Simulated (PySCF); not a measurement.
Mapped SMILES: `[CH3:1][CH2:2][O:3][SiH2:4][SiH2:5][GeH3:6]` (H(Xn): hydrogen on atom n).

Geometry: PBE0-D3(BJ)/def2-SVP; GIAO shifts from PySCF 2.14, gas phase, non-relativistic, averaged over equivalent atoms.

At PBE0/pcSseg-1 (200 basis functions, 55 s wall time on 1 thread of an Arm Neoverse V1, shared host):
```
 atoms  δ (ppm)
    C2     65.5
    C1     20.0
    O3     26.5
   Si4    -17.2
   Si5   -105.9
   Ge6   -335.0
H(Si4)     5.23
H(Ge6)     3.62
 H(C2)     3.58
H(Si5)     3.52
 H(C1)     1.27
```

Referencing at the same level of theory: ¹³C (184.41 ppm) and ²⁹Si (351.99 ppm) and ¹H (31.27 ppm) vs TMS; ¹⁷O (334.56 ppm) vs H2O; GeMe4 for ⁷³Ge (1330.28 ppm).

What do these become at B97-2/pcSseg-1?

Answers


```tsv
atoms	δ at B97-2/pcSseg-1	change
C2	65.1	-0.4
C1	20.3	+0.3
O3	25.4	-1.1
Si4	-18.2	-1.0
Si5	-100.9	+5.0
Ge6	-327.7	+7.3
H(Si4)	5.12	-0.11
H(Ge6)	3.59	-0.03
H(C2)	3.59	+0.01
H(Si5)	3.45	-0.07
H(C1)	1.28	+0.01
```

Referencing at the same level of theory: TMS for ¹³C (σref 183.69), ²⁹Si (σref 357.41), ¹H (σref 31.38); ¹⁷O (σref 331.62) against H2O; GeMe4 for ⁷³Ge (σref 1321.30).

The largest change is at Ge6 (germanium bonded to Si, 3 H). Cost: 200 basis functions, 33 s wall time on 1 thread of an Arm Neoverse V1, shared host.

Relativistic effects, spin–orbit coupling among them, are left out; they matter for Ge and for the light atoms bonded to it. Experimental scales use liquid or dissolved standards, which lie at an offset from isolated H2O (liquid H2O: subtract about 36 ppm).
